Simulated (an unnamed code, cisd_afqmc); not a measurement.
Species: GeO, charge 0, singlet. GeO (SMILES [O]=[Ge]).
B3LYP-D3(BJ)/def2-TZVP minimum from the unnamed code:
```
Ge
O 1 1.6325
```

Atomisation energy term by term, kcal/mol (programs: unnamed code, cisd_afqmc). Radicals and triplets start from unrestricted determinants; spin-orbit coupling is neglected. Cores are frozen in correlated methods (noble-gas shells, and filled d and f shells in the p block). No relativity. AFQMC is phaseless with a CISD trial state; ± is one standard error, without the phaseless bias. Outlying blocks are dropped, and bars are widened where a walk drifts. Over all cases where full CI ran beside it in this data, AFQMC minus full CI had a median of +0.1 mEh and passed +0.4 mEh in a tenth of the cases. CBS(X,Y): correlation extrapolated as X^-3, Hartree-Fock from the larger set (Q,5: extrapolated as (X+1)exp(-9√X)). A bracket is a step between two methods taken in the basis named. The T1 diagnostic of GeO ([O]=[Ge], singlet) reaches 0.038 in the sets run.

```csv
term,basis,kcal/mol
Hartree-Fock,"CBS(cc-pVQZ,cc-pV5Z)",73.03
CCSD correlation,"CBS(cc-pVQZ,cc-pV5Z)",77.37
(T),"CBS(cc-pVQZ,cc-pV5Z)",10.32
CCSDT(Q) - CCSD(T),cc-pV5Z,0.65
CCSDTQ - CCSDT(Q),cc-pVDZ,-0.38
minus zero-point energy,"B3LYP-D3(BJ)/def2-TZVP, harmonic",-1.43
sum: D0,,159.5
```

The step beyond CCSD(T) by other levels: CCSDTQ in cc-pVDZ 1.09; AFQMC/CISD in cc-pVDZ 1.29 ± 0.27; CCSDT(Q) in cc-pVDZ 1.46; AFQMC/CISD in cc-pVTZ 0.23 ± 0.26; CCSDT(Q) in cc-pVTZ 0.87; CCSDT(Q) in cc-pVQZ 0.71 kcal/mol.
